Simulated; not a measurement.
Spin states of [CH2F]+, started from a rough xTB geometry. Each multiplicity (1, 3) was relaxed separately, from its own r2SCANh/def2-TZVP geometry; that of the singlet:

```xyz
4

C     -0.0577     0.0055     0.0013
F      1.1636    -0.1111    -0.0268
H     -0.6460    -0.9182    -0.0070
H     -0.4598     1.0238     0.0325
```

Charge 1. Energies are electronic, without zero-point terms. Only these multiplicities were tried. The multiplicity alone is fixed; the spatial state is the one that the search reached.

Problem. Give the order of the spin states from frozen-core CCSD(T)/def2-TZVP (restricted for the singlet, unrestricted otherwise).

Solution. Singlet < triplet. The singlet lies lowest; the triplet follows 98.9 kcal/mol above it.

```json
[
 {"state": "singlet", "ΔE (kcal/mol)": "0.0", "<S²> of the reference": "0.00", "point group": "C2v", "bonding": "same bonds, trigonal planar", "Hessian": "minimum"},
 {"state": "triplet", "ΔE (kcal/mol)": "98.9", "<S²> of the reference": "2.01", "point group": "Cs", "bonding": "same bonds, pyramidal, angles summing to 315°", "Hessian": "minimum"}
]
```

- singlet: distances C1–F2 1.233 Å, C1–H3 1.096 Å, C1–H4 1.096 Å; angles at C1 117, 117, 126°.
- triplet: distances C1–F2 1.250 Å, C1–H3 1.188 Å, C1–H4 1.188 Å; angles at C1 82, 116, 116°.
